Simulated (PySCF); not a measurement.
Molecule: SMILES C(C)C1C[Se]C1, C₅H₁₀Se.

Cartesian coordinates in Å; atom numbers follow the order of the lines, from 1:
```xyz
16

C     2.033   -0.001    0.054
C     0.710   -0.676    0.396
C    -0.450   -0.096   -0.404
C    -1.812   -0.736   -0.118
Se   -2.757    1.004   -0.216
C    -0.812    1.354   -0.066
H     2.265   -0.126   -1.002
H     2.842   -0.435    0.636
H     1.988    1.064    0.271
H     0.505   -0.557    1.463
H     0.781   -1.747    0.188
H    -0.226   -0.177   -1.472
H    -2.162   -1.468   -0.843
H    -1.893   -1.138    0.891
H    -0.571    1.626    0.962
H    -0.449    2.116   -0.753
```

Frames of a GFN2-xTB Langevin trajectory at 200 K; GIAO PBE0/pcSseg-1 shieldings in PySCF 2.14, gas phase, non-relativistic; equivalent atoms averaged within each frame.

Shifts are taken against calculated references (same method and geometry level): 13C (186.93 ppm) and 1H (31.72 ppm) against TMS; 77Se (1758.31 ppm) against Me2Se. The references are static minima.

Q: How do the shifts (ppm) fluctuate along the trajectory?

A: 
```
         time (fs)    C3    C2  C4/C6    C1  Se5  H14/H15  H13/H16   H12  H7/H8/H9  H10/H11
               250  46.5  42.6   38.0  16.1  121     3.56     3.13  2.73      1.58     1.41
               425  42.9  36.2   31.7  14.7  111     2.62     4.20  3.13      1.31     1.94
               625  40.3  35.4   28.9  12.6  221     2.40     4.12  2.15      0.67     2.26
               800  46.2  32.0   31.4  16.8   94     3.21     4.09  3.18      1.17     1.48
              1000  51.9  44.4   30.9  10.1  246     3.63     2.25  3.56      1.08     2.38
    mean of frames  45.6  38.1   32.2  14.1  159     3.09     3.56  2.95      1.16     1.89
standard deviation   4.4   5.2    3.4   2.7   70     0.55     0.85  0.54      0.33     0.44
```

5 frames give an uncertainty of the mean of about the standard deviation over 2.2 at best, since frames this close in time may not be independent; classical motion lacks zero-point vibration, and the reference would need the same averaging.

Cost: 5 timed runs behind this (PBE0/pcSseg-1 NMR shielding; inputs of 16 atoms) needed 49 to 72 s of wall time each (median 55 s), on one thread of AMD EPYC. The hosts were shared with other jobs, which can slow a run.
